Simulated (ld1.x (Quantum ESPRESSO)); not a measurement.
PBEsol PAW dataset for gold (Au), scalar-relativistic all-electron reference.

Au, PAW, made with ld1.x (Quantum ESPRESSO) 7.5 (PBEsol, scalar-relativistic). Core [Kr] 4d10, reference 4f14 5s2 5p6 5d10 6s1 6p0. Waves: 5s (bound): rcut 1.35, rcutus 1.70 bohr; 6s (bound): rcut 1.35, rcutus 1.70 bohr; 5p (bound): rcut 1.60, rcutus 2.25 bohr; 6p (bound, empty): rcut 1.60, rcutus 2.25 bohr; 5d (bound): rcut 1.15, rcutus 1.35 bohr; 5d channel at 3.9 Ry: rcut 1.15, rcutus 1.35 bohr; 4f (bound): rcut 0.50, rcutus 0.55 bohr; 4f channel at -5.35 Ry: rcut 0.50, rcutus 0.55 bohr. Local part: all-electron potential smoothed inside 2.05 bohr (lloc = -2). Core correction: Bessel-smoothed model core inside 0.50 bohr. Augmentation charge: PSQ, inside the norm-conserving radii.

All-electron outer shells of the reference configuration (PBEsol, scalar-relativistic, ld1.x):

```json
{"shell": "4p", "level (eV)": "-546.00", "outermost node (bohr)": "0.22", "outermost maximum (bohr)": "0.40"}
{"shell": "4d", "level (eV)": "-325.75", "outermost node (bohr)": "0.20", "outermost maximum (bohr)": "0.41"}
{"shell": "5s", "level (eV)": "-108.44", "outermost node (bohr)": "0.48", "outermost maximum (bohr)": "0.84"}
{"shell": "4f", "level (eV)": "-81.19", "outermost node (bohr)": "–", "outermost maximum (bohr)": "0.37"}
{"shell": "5p", "level (eV)": "-59.80", "outermost node (bohr)": "0.52", "outermost maximum (bohr)": "0.96"}
{"shell": "5d", "level (eV)": "-6.90", "outermost node (bohr)": "0.56", "outermost maximum (bohr)": "1.21"}
{"shell": "6s", "level (eV)": "-5.80", "outermost node (bohr)": "1.11", "outermost maximum (bohr)": "2.32"}
{"shell": "6p", "level (eV)": "-0.70", "outermost node (bohr)": "1.32", "outermost maximum (bohr)": "3.55"}
```

(1) Is a potential produced?

Answers

(1) No. ld1.x (Quantum ESPRESSO) 7.5 stopped with "compute_chi: chi too large beyond r_c": the function χ = (ε − T − V_loc)φ does not vanish beyond the cutoff radius.

Cost: the run behind this lasted 0.21 s of wall time on one thread (processor not recorded).
